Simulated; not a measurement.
Values are calculated unless marked as measured or tabulated.
Question: Species: Th. Configuration: [Rn] 6d4 (not the ground configuration). Level of theory: scalar-relativistic Kohn-Sham, PBE, spin-unpolarised, spherical densities, finite nucleus; Fermi nuclear charge, rms radius 5.7848 fm (a radial shooting solver on a logarithmic mesh with Libxc functionals). Some entries of the table are withheld. Estimate them.

| orbital | occ. | eigenvalue (eV) | <1/r> (bohr^-1) | <r> (bohr) |
|---|---|---|---|---|
| 1s | 2 | -109908.2 | 117.9 | 0.01410 |
| 2s | 2 | -20381.82 | 27.78 | 0.05924 |
| 2p | 6 | -17068.90 | 23.49 | 0.05487 |
| 3s | 2 | -5107.287 | 10.26 | 0.1528 |
| 3p | 6 | -4181.679 | 9.045 | 0.1565 |
| 3d | 10 | (1) | 8.413 | 0.1422 |
| 4s | 2 | (2) | 4.469 | 0.3318 |
| 4p | 6 | -979.7867 | 3.953 | (3) |
| 4d | 10 | -664.7689 | 3.570 | 0.3707 |
| 4f | 14 | -327.5139 | 3.221 | (4) |
| 5s | 2 | -280.9464 | 1.994 | 0.6976 |
| 5p | 6 | -188.6589 | 1.725 | 0.7847 |
| 5d | 10 | -88.9634 | 1.421 | 0.9285 |
| 6s | 2 | (5) | 0.8535 | 1.540 |
| 6p | 6 | -21.6246 | 0.6819 | 1.893 |
| 6d | 4 | -2.0491 | 0.3854 | 3.402 |

Answer: 
(1) 3d eigenvalue (eV): -3348.332
(2) 4s eigenvalue (eV): -1282.616
(3) 4p <r> (bohr): 0.3565
(4) 4f <r> (bohr): 0.3702
(5) 6s eigenvalue (eV): -43.8942

Cost: the run behind this took 0.16 s of wall time on one thread (processor not recorded).
